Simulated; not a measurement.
Reaction (formal exchange of groups at a C–Si bond): `N[Si](O)(O)C=O` + `CBC` → `CB(C)C=O` + `N[SiH](O)O`

Gas-phase electronic energies from the program, PBE0-D4/def2-TZVP geometries. CCSD(T)/CBS is the MP2 limit (def2-TZVPP, def2-QZVPP) plus CCSD(T) − MP2 in def2-TZVPP, frozen cores. This one scheme is used for every species. DFT in def2-TZVPP. Each species was taken in one conformer, which may not be the lowest.

`N[Si](O)(O)C=O`:

```xyz
11

N    -1.152   -0.826   -0.686
Si   -0.139    0.318    0.028
O    -0.007    1.725   -0.794
O    -0.579    0.784    1.543
C     1.554   -0.579    0.071
O     1.686   -1.703   -0.358
H    -0.729   -1.668   -1.046
H    -2.053   -0.630   -1.085
H    -0.056    2.529   -0.274
H    -0.971    0.111    2.101
H     2.446   -0.061    0.501
```

`CBC`:

Cartesian coordinates in Å:
```
C 0.249 0.675 -1.179
B 0.462 -0.335 -0.013
C -0.520 -0.481 1.187
H -0.132 0.076 -2.022
H 1.176 1.124 -1.547
H -0.491 1.456 -0.987
H 1.439 -1.039 -0.039
H -0.634 -1.508 1.541
H -1.504 -0.028 1.037
H -0.046 0.060 2.022
```

`CB(C)C=O`:

Cartesian coordinates in Å:
```
C 0.015 0.695 1.359
B 0.077 -0.019 -0.025
C -1.099 -0.834 -0.643
C 1.395 0.136 -0.889
O 1.535 1.087 -1.629
H 0.602 0.090 2.066
H -0.992 0.784 1.772
H 0.496 1.677 1.345
H -1.855 -1.146 0.080
H -0.788 -1.690 -1.248
H -1.591 -0.142 -1.344
H 2.206 -0.638 -0.844
```

`N[SiH](O)O`:

Cartesian coordinates in Å:
```
N -0.493 -0.748 -0.883
Si -0.009 0.560 0.114
O 1.626 0.648 0.033
O -0.643 0.293 1.602
H -1.454 -1.053 -0.873
H -0.100 -0.843 -1.806
H -0.466 1.916 -0.241
H 2.111 -0.176 0.102
H -0.573 -0.597 1.952
```

| species | r2SCAN-D4 energy (Eh) |
| --- | --- |
| `N[Si](O)(O)C=O` | -611.12683 |
| `CBC` | -105.23786 |
| `CB(C)C=O` | -218.54972 |
| `N[SiH](O)O` | -497.81984 |

Question: Work out ΔE.

Answer: ΔE = (-218.54972) + (-497.81984) − (-611.12683) − (-105.23786) = -0.00487 Eh = -3.1 kcal/mol. CCSD(T)/CBS gives -2.9 kcal/mol.

Largest T1 diagnostic among the species: 0.014.

At CCSD(T), def2-SVP lies −1.0 kcal/mol from the extrapolated value and def2-TZVPP −0.1 kcal/mol. Leaving LDA and LC-ωPBE aside and taking each functional with its dispersion term where it has one, the values, not all of them listed here, spread over 1.1 kcal/mol, from B97M-V to ωB97M-V.

Wall-clock times of runs on species here (9 to 12 atoms): LC-wPBE/def2-TZVPP single point (3 runs), 2.1 to 11 s each on 2 to 4 threads; r2SCAN-D4/def2-TZVPP single point (4 runs), 3.4 to 9.5 s each on 2 to 4 threads; B97M-V/def2-TZVPP single point (4 runs), 6 to 15 s each on 2 to 4 threads; CCSD(T)/def2-QZVPP single point, 16 s on one NVIDIA H100 GPU, with 2 threads; PBE0-D4/def2-TZVP relaxation (4 runs), 19 s to 3.5 min each on 2 to 4 threads; PBE0-D4/def2-TZVP vibrational analysis (4 runs), 88 s to 4.7 min each on 2 to 4 threads. They ran on various AMD EPYC and Intel Xeon processors (where recorded). Some hosts and some GPUs were shared with other jobs. The program was a development build.
